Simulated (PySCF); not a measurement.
# Ions at one geometry of [Lu(NC)2]+

PySCF 2.14.0, RKS PBE0, Lu def2-SVP with ECP28, N def2-SVP, C def2-SVP; non-relativistic Hamiltonian with scalar-relativistic core potentials where named; density fitting; no spin-orbit coupling; singlets restricted, open shells unrestricted. The geometry is relaxed for charge +1, singlet, vacuum:

```xyz
5

Lu    0.0000    0.0000   -0.5230
N     1.6716    0.0000    0.6210
C     2.6438    0.0000    1.3206
N    -1.6716    0.0000    0.6210
C    -2.6438    0.0000    1.3206
```

Energies count from the relaxed state; an electron taken off or put on is at rest in vacuum. Charges and spins are Mulliken's.

| state | energy (eV) | spin squared | charge on Lu1 (e) | spin on Lu1 (e) | dipole about the centre of mass (D) |
| --- | --- | --- | --- | --- | --- |
| charge +1, singlet, vacuum | 0.00 | 0.00 | 1.76 | 0.00 | 7.15 |
| charge 0, doublet, vacuum | -7.22 | 0.75 | 0.98 | 1.00 | 4.87 |

Q: What does the state charge +2, doublet, vacuum give?

A: energy (eV) 15.00, spin squared 0.76, charge on Lu1 (e) 2.05, spin on Lu1 (e) -0.01, dipole about the centre of mass (D) 1.34.

With an electron taken off (doublet) the charges change, summed by element, by Lu +0.29 e, N +0.07 e, C +0.64 e. The vertical ionisation energy is 15.00 eV, against −ε(HOMO) = 13.00 eV of the relaxed state. The level lies 2.0 eV too high, as is usual for semilocal functionals and global hybrids, which keep a self-interaction error.

With an electron put on (doublet) the charges change, summed by element, by Lu -0.77 e, N +0.06 e, C -0.28 e. The vertical electron affinity is 7.22 eV, against −ε(LUMO) = 8.79 eV of the relaxed state.

Open shells may have lower solutions than those found.

Run times: 4 timed runs behind this (inputs of 5 atoms) took 9.9 s to 2.8 min of wall time each, on 4 threads of Intel Xeon at 2.5 GHz (Skylake/Cascade Lake). The hosts were shared with other jobs.
